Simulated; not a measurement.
`OB(O)Br` + `C=C[SiH2]O[SiH3]` → `OB(O)O[SiH3]` + `C=C[SiH2]Br`  (redistribution)

Program: an electronic-structure code. Geometries: PBE0-D4/def2-TZVP. ΔE: electronic, gas phase. CBS: MP2 limit from def2 TZ/QZ plus the TZ coupled-cluster correction, frozen cores. DFT in def2-TZVPP. B3LYP here is the variant with VWN-RPA as its local correlation; programs differ in this. HSE06 is defined as in plane-wave codes. For Br outer-core shells are correlated without core-valence functions, which leaves a few kJ/mol of doubt a bond. Scalar relativity is left out up to krypton. Each species was taken in one conformer, which may not be the lowest.

```
             level  ΔE (kJ/mol)  difference from CCSD(T)/CBS
       LDA (SPW92)        -43.5                         -2.9
            PBE-D4        -41.1                         -0.5
         revPBE-D4        -37.9                          2.7
           BLYP-D4        -36.0                          4.6
         r2SCAN-D4        -40.6                          0.0
            B97M-V        -39.0                          1.6
           PBE0-D4        -43.4                         -2.8
          B3LYP-D4        -38.8                          1.8
        r2SCANh-D4        -41.6                         -1.0
        r2SCAN0-D4        -43.0                         -2.4
          HSE06-D4        -43.7                         -3.1
          BHLYP-D4        -41.4                         -0.8
      CAM-B3LYP-D4        -39.2                          1.4
           ωB97X-V        -40.4                          0.2
           ωB97M-V        -41.5                         -0.9
          PBE-QIDH        -43.3                         -2.7
               PBE        -43.5                         -2.9
            revPBE        -43.6                         -3.0
              BLYP        -40.8                         -0.2
            r2SCAN        -41.3                         -0.7
              PBE0        -45.5                         -4.9
             B3LYP        -42.5                         -1.9
           r2SCANh        -42.4                         -1.8
           r2SCAN0        -43.9                         -3.3
             HSE06        -45.7                         -5.1
             BHLYP        -44.2                         -3.6
         CAM-B3LYP        -41.4                         -0.8
           LC-ωPBE        -42.7                         -2.1
RPA@PBE/def2-TZVPP        -35.7                          4.9
       HF/def2-SVP        -57.9                        -17.3
      MP2/def2-SVP        -50.8                        -10.2
  CCSD(T)/def2-SVP        -51.8                        -11.2
    MP2/def2-TZVPP        -37.6                          3.0
SCS-MP2/def2-TZVPP        -37.3                          3.3
   CCSD/def2-TZVPP        -40.0                          0.6
CCSD(T)/def2-TZVPP        -38.9                          1.7
     HF/def2-QZVPP        -46.2                         -5.6
    MP2/def2-QZVPP        -38.3                          2.3
     MP2/CBS(def2)        -39.3                          1.3
    CCSD/CBS(def2)        -41.8                         -1.2
       CCSD(T)/CBS        -40.6                            0
```

Largest T1 diagnostic among the species: 0.012.

From BLYP to BHLYP (50 % exact exchange), in def2-TZVPP and without D4, ΔE moves by −3.4 kJ/mol. Leaving LDA and LC-ωPBE aside and taking each functional with its dispersion term where it has one, the values spread over 7.7 kJ/mol, from HSE06-D4 to BLYP-D4.

CCSD(T)/CBS has its own doubt, a few kJ/mol and more with outer-core shells, so smaller differences from it don't rank the levels.

Wall-clock times of runs on species here (6 to 13 atoms): HSE06-D4/def2-TZVPP single point, 1.1 s on 2 threads; BHLYP-D4/def2-TZVPP single point (4 runs), 1.1 to 4.5 s each on 2 to 4 threads; B3LYP-D4/def2-TZVPP single point (4 runs), 1.2 to 7 s each on 2 to 4 threads; CCSD(T)/def2-SVP single point (4 runs), 1.5 to 7 s each on 2 to 4 threads; wB97M-V/def2-TZVPP single point (4 runs), 3.2 to 16 s each on 2 to 4 threads; PBE0-D4/def2-TZVP vibrational analysis (4 runs), 32 s to 3.6 min each on 2 to 4 threads. They ran on Arm Neoverse V1 or Intel Xeon at 2.6 GHz (where recorded). Some hosts were shared with other jobs. The program was a development build.
